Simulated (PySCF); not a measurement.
Compound: C6H11N2 (charge +1).
Structure used (GFN2-xTB), in Å, numbered top down from 1:
```xyz
19
C6H11N2 angstrom
C     -1.3804    1.4365    0.5514
C     -0.9830   -0.0356    0.5077
C     -1.8296   -0.8331   -0.4794
N      0.4301   -0.1548    0.1530
C      1.4033   -0.7023    0.9327
C      2.5765   -0.6217    0.2456
N      2.2899   -0.0245   -0.9423
C      0.9878    0.2503   -0.9804
H     -0.7353    1.9936    1.2264
H     -1.3334    1.8888   -0.4354
H     -2.4008    1.5228    0.9125
H     -1.0859   -0.4688    1.5069
H     -1.5009   -1.8684   -0.5252
H     -1.7842   -0.4037   -1.4765
H     -2.8659   -0.8224   -0.1557
H      1.2052   -1.1057    1.9048
H      3.5617   -0.9398    0.5182
H      2.9580    0.1771   -1.6742
H      0.4772    0.7209   -1.7976
```

Jobs on this species (19 atoms, 60 electrons) with PySCF (density fitting). Hardware of each: one thread, Intel Xeon Platinum 8488C (x86_64), shared host. Other jobs ran on the host; a repeat could differ by tens of per cent or more. Peak memory is the resident size of the whole Python process, interpreter and libraries included.

```tsv
level and settings	work	basis functions	SCF cycles	wall time	peak memory
PBE0/pcSseg-1	shieldings, ring-centre shieldings, charges and field gradients	191	?	?	?
HSE06/def2-SVPD	3 singlets by full TDDFT, polarisability	248	14	63 s	1.2 GiB
PBE0/6-31++G**, grid level 4, energy threshold 1e-06 Eh	1 singlet by full TDDFT, 2 Tamm–Dancoff triplets, polarisability	210	8	46 s	0.83 GiB
PBE0/def2-SVPD	6 singlets by full TDDFT, 2 Tamm–Dancoff triplets, polarisability	248	14	44 s	0.95 GiB
HCTH407/6-31G	spin–spin couplings from 19 perturbed nuclei, spin–dipole term for 2 of them	94	14	19 s	0.49 GiB
```

Fill in the missing figures.

- PBE0/pcSseg-1; shieldings, ring-centre shieldings, charges and field gradients: 29 s, 0.85 GiB, 14 SCF cycles

What do all jobs in the table cost together?

About 3.4 min; the longest takes about 31 % of that, and about 3.3 times as long as the shortest.
